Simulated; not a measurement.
System: C$_{4}$H$_{7}$BO, charge 0, multiplicity 1. 
Structure (B3LYP-D3(BJ)/def2-TZVP minimum search):
```
B
O 1 1.3677
H 2 0.9624 1 113.77
C 1 1.5567 2 117.48 3 -177.00
C 4 1.3350 1 123.48 2 -0.45
H 5 1.0844 4 120.92 1 0.30
H 5 1.0847 6 116.49 4 -179.99
H 4 1.0879 5 117.73 6 180.00
C 1 1.5653 2 121.48 3 3.54
C 9 1.3341 1 124.73 2 19.62
H 10 1.0843 9 122.85 1 178.00
H 10 1.0872 11 115.07 9 178.76
H 9 1.0881 10 117.04 11 0.86
```

Total electronic energies in hartree. Valence correlation only, unless marked. No spin-orbit coupling. Non-relativistic unless marked X2C. Basis-set limits of correlation are two-point, X^-3; Hartree-Fock from the larger set.

The Hartree-Fock reference is unstable (checked in the largest basis), which strains HF and MP2. 

```json
[
 {"level": "HF/aug-cc-pVDZ", "program": "unnamed code", "energy (Eh)": "-255.15163"},
 {"level": "HF/cc-pVDZ", "program": "unnamed code", "energy (Eh)": "-255.13835"},
 {"level": "HF/aug-cc-pVQZ", "program": "unnamed code", "energy (Eh)": "-255.23019"},
 {"level": "PBE-D4/def2-TZVPD", "program": "unnamed code + dftd4", "energy (Eh)": "-256.49571"},
 {"level": "BLYP-D3(BJ)/def2-TZVPD", "program": "unnamed code + dftd3", "energy (Eh)": "-256.74800"},
 {"level": "r2SCAN-D3(BJ)/def2-TZVPD", "program": "unnamed code + dftd3", "energy (Eh)": "-256.67455"},
 {"level": "r2SCAN-D4/def2-TZVPD", "program": "unnamed code + dftd4", "energy (Eh)": "-256.67419"},
 {"level": "PBE0-D3(BJ)/def2-TZVP", "program": "unnamed code + dftd3", "energy (Eh)": "-256.51893"},
 {"level": "wB97X/def2-TZVPD", "program": "unnamed code", "energy (Eh)": "-256.75399"},
 {"level": "MP2/cc-pwCVTZ", "program": "unnamed code", "energy (Eh)": "-256.20839"},
 {"level": "RI-MP2/cc-pVTZ", "program": "unnamed code", "energy (Eh)": "-256.19083"},
 {"level": "SCS-MP2/STO-3G", "program": "unnamed code", "energy (Eh)": "-252.22053"},
 {"level": "SCS-MP2/cc-pVTZ", "program": "unnamed code", "energy (Eh)": "-256.18696"},
 {"level": "CCSD/STO-3G", "program": "unnamed code", "energy (Eh)": "-252.28258"},
 {"level": "CCSD/6-31G", "program": "unnamed code", "energy (Eh)": "-255.58883"},
 {"level": "CCSD/aug-cc-pVDZ", "program": "unnamed code", "energy (Eh)": "-256.03335"},
 {"level": "CCSD/cc-pwCVTZ", "program": "unnamed code", "energy (Eh)": "-256.24827"},
 {"level": "CCSD(T)/6-31G", "program": "unnamed code", "energy (Eh)": "-255.60536"},
 {"level": "CCSD(T)/cc-pVTZ", "program": "unnamed code", "energy (Eh)": "-256.27938"},
 {"level": "CCSD(T)/cc-pwCVTZ", "program": "unnamed code", "energy (Eh)": "-256.29514"},
 {"level": "CCSD(T)/cc-pVQZ", "program": "unnamed code", "energy (Eh)": "-256.35468"},
 {"level": "X2C-CCSD(T)/cc-pVTZ-DK", "program": "unnamed code", "energy (Eh)": "-256.39661"},
 {"level": "CCSD(T)/CBS(cc-pVTZ,cc-pVQZ)", "program": "unnamed code", "energy (Eh)": "-256.3970"}
]
```

Totals of different functionals don't rank their quality; only differences between species are comparable.
